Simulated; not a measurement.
Au(NCMe)Me (C₃H₆AuN). Charge 0, multiplicity 3. Geometry r2SCAN-D4/def2-SVP, that of the neutral singlet; atoms count from 1.

```xyz
11

Au   -0.911   -0.055    1.113
N     0.415    0.021   -0.463
C     1.149    0.066   -1.360
C     2.067    0.121   -2.478
H     2.423   -0.890   -2.726
H     2.933    0.751   -2.226
H     1.563    0.546   -3.360
C    -2.220   -0.129    2.651
H    -3.085   -0.768    2.403
H    -2.597    0.879    2.894
H    -1.738   -0.541    3.554
```

In the def2 sets Au takes a core potential; there is no spin–orbit coupling. At PBE0-D4/def2-TZVP a singlet of charge 0 lies 4.81 eV below the triplet at the same geometry.

**Question.** Estimate the Mulliken populations from the PBE0/def2-TZVP orbitals of the program.

**Answer.** 
| atom | charge (e) | spin (α − β) | d electrons |
| --- | --- | --- | --- |
| Au1 | 0.15 | 1.34 | 9.37 |
| N2 | -0.25 | 0.06 | – |
| C3 | -0.06 | 0.30 | – |
| C4 | -0.26 | -0.04 | – |
| H5 | 0.15 | 0.03 | – |
| H6 | 0.15 | 0.04 | – |
| H7 | 0.16 | 0.00 | – |
| C8 | -0.56 | 0.30 | – |
| H9 | 0.18 | -0.01 | – |
| H10 | 0.17 | -0.01 | – |
| H11 | 0.16 | -0.01 | – |
Mulliken values depend strongly on the basis.

**Question.** Where does the spin sit?

**Answer.** Summed by element: Au 1.34, N 0.06, C 0.56, H 0.03, of 2 unpaired in all. Largest on single atoms: Au1 1.34, C3 0.30, C8 0.30.

**Question.** And the Mayer bond orders between heavy atoms (over 0.3)?

**Answer.** Au1–N2 0.73 (2.06 Å); Au1–C8 0.99 (2.02 Å); N2–C3 2.38 (1.16 Å); C3–C4 1.03 (1.45 Å).
